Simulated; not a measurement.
Np87+, configuration [He] 2s2 2p2. Method: Dirac Kohn-Sham, Slater X-alpha with alpha = 0.858, spin-unpolarised, spherical densities, point nucleus; open shells fill j = l - 1/2 first; computed with a radial shooting solver on a logarithmic mesh with Libxc functionals. Some entries of the table are withheld. Estimate them.

| orbital | occ. | eigenvalue (eV) | <r^2> (bohr^2) |
|---|---|---|---|
| 1s1/2 | 2 | (1) | (2) |
| 2s1/2 | 2 | (3) | 0.003507 |
| 2p1/2 | 2 | (4) | 0.002378 |
| 2p3/2 | 0 | (5) | 0.003411 |

Answer. 
(1) 1s1/2 eigenvalue (eV): -130394.9
(2) 1s1/2 <r^2> (bohr^2): 0.0002518
(3) 2s1/2 eigenvalue (eV): -32361.03
(4) 2p1/2 eigenvalue (eV): -31917.03
(5) 2p3/2 eigenvalue (eV): -27546.92

Cost: the calculation behind this took 0.04 s on one thread (processor not recorded).
